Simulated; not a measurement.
C$_{2}$H$_{4}$BFO$_{2}$, SMILES `OC1(O)CB1F`. Charge 0, multiplicity 1. The geometry is a stationary point of PBE0-D4/def2-TZVP. It is one conformer, not always the lowest.

```xyz
10

O     0.191   -1.065    1.292
C     0.055   -0.534    0.020
O     0.877   -1.075   -0.955
C    -0.175    1.021   -0.059
B    -1.298    0.044   -0.397
F    -2.536   -0.117   -0.774
H     0.972   -0.683    1.710
H     1.759   -0.694   -0.870
H    -0.191    1.555    0.889
H     0.346    1.548   -0.856
```

Q: What is the dipole moment at B3LYP/def2-TZVPP? (An estimate is asked.)

A: the program gave: 3.30 D, with components (2.31, 2.26, 0.69) D in this frame, pointing from negative to positive charge.

Q: And with PBE, r2SCAN, ωB97M-V? (Estimate.)

A: Computed: PBE 3.17 D, r2SCAN 3.26 D, ωB97M-V 3.30 D.

Q: Give the Mulliken charges with B3LYP, r2SCAN, PBE in def2-TZVPP. (Estimate.)

A: Computed: 
```tsv
atom	B3LYP	r2SCAN	PBE
O1	-0.30	-0.32	-0.25
C2	0.20	0.21	0.12
O3	-0.30	-0.32	-0.25
C4	-0.34	-0.32	-0.30
B5	0.40	0.46	0.34
F6	-0.23	-0.26	-0.18
H7	0.17	0.18	0.17
H8	0.17	0.18	0.17
H9	0.11	0.09	0.10
H10	0.11	0.09	0.10
```

B3LYP here is the variant with VWN-RPA as its local correlation; programs differ in this.

Wall-clock times of runs on this molecule (10 atoms): PBE0-D4/def2-TZVPP single point, 2.5 s; B97M-V/def2-TZVPP single point, 6.5 s; wB97M-V/def2-TZVPP single point, 10 s; PBE0-D4/def2-TZVP relaxation, 18 s; PBE0-D4/def2-TZVP vibrational analysis, 1.8 min. They ran on 4 threads of Arm Neoverse V1 (where recorded). Some hosts were shared, and the program was a development build.
